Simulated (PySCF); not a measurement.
Geometry (Å), X unknown:
```tsv
atom	x	y	z
X1	0.01	-0.01	0.00
C2	0.00	-0.01	1.94
S3	-0.01	-0.02	3.48
C4	1.84	-0.02	-0.64
S5	3.30	-0.03	-1.15
C6	-0.88	1.59	-0.64
S7	-1.59	2.86	-1.15
C8	-0.90	-1.58	-0.66
S9	-1.62	-2.84	-1.20
```

Total charge 0, multiplicity 1, PBE0-D3(BJ)/def2-SVP geometry.

GIAO shieldings of the other atoms, PBE0, x2c-TZVPall-2c with free s on X and pcSseg-1 elsewhere, two-component X2C with screened spin–orbit coupling, gas phase (PySCF).

```json
{"atoms": "S3/S5/S7/S9", "spin-free (ppm)": "68.3", "with spin–orbit (ppm)": "84.4"}
{"atoms": "C2/C4/C6/C8", "spin-free (ppm)": "-155.8", "with spin–orbit (ppm)": "-134.3"}
```

The difference holds spin–orbit coupling and the nuclei's own spin-dependent field terms, which count from fluorine on.

What is X, and roughly what is its own shielding with spin–orbit coupling?

Answers

X is platinum (Pt); σ = 7068 ppm at X1. The compound is Pt(CS)4, C₄PtS₄.

Time and hardware: of two timed runs behind this (inputs of 9 atoms), the shorter took 8.7 min of wall time and the longer 36 min, on one thread of Arm Neoverse N1. The hosts were shared, so the times are rough.
